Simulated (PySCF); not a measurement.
**Po⁶¹⁺ (polonium, charge +61) across methods**

[Ar] 3d5, high-spin 6S determinant. Computed with PySCF 2.14 in an uncontracted even-tempered set (16 s from 17 bohr⁻², ratio 2.5; 10 p from 22 bohr⁻², ratio 2.5; 7 d from 22 bohr⁻², ratio 2.5; 4 f from 83 bohr⁻², ratio 2.7; 3 g from 120 bohr⁻², ratio 2.7), with the non-relativistic Hamiltonian (point nucleus).

```
method   E (hartree)  mean ε 3p α (eV)  mean ε 3p β (eV)  mean ε 3d α (eV)  Σ⟨r²⟩ (bohr²)   ⟨S²⟩
 B3LYP     -17063.28           -6885.0           -6846.3           -6538.4         0.4470  8.750
revPBE     -17063.24           -6864.0           -6833.1           -6520.8         0.4469  8.750
   UHF  -17062.71676           -6968.2           -6896.9           -6606.8         0.4469  8.750
r2SCAN     -17063.60           -6878.4           -6838.6           -6529.3         0.4469  8.750
   LDA     -17053.02           -6861.5           -6830.9           -6519.5         0.4472  8.750
   PBE     -17062.66           -6863.8           -6833.0           -6520.7         0.4470  8.750
  PBE0     -17062.98           -6890.4           -6849.6           -6542.7         0.4470  8.750
```

A non-relativistic calculation at this Z misses sizeable relativistic shifts. Spin-orbit coupling, which splits the p, d and f shells strongly at this Z, is absent. Spin-orbit coupling is strong in this species (close to jj coupling), so the high-spin LS determinant is a model state, not a physical level.
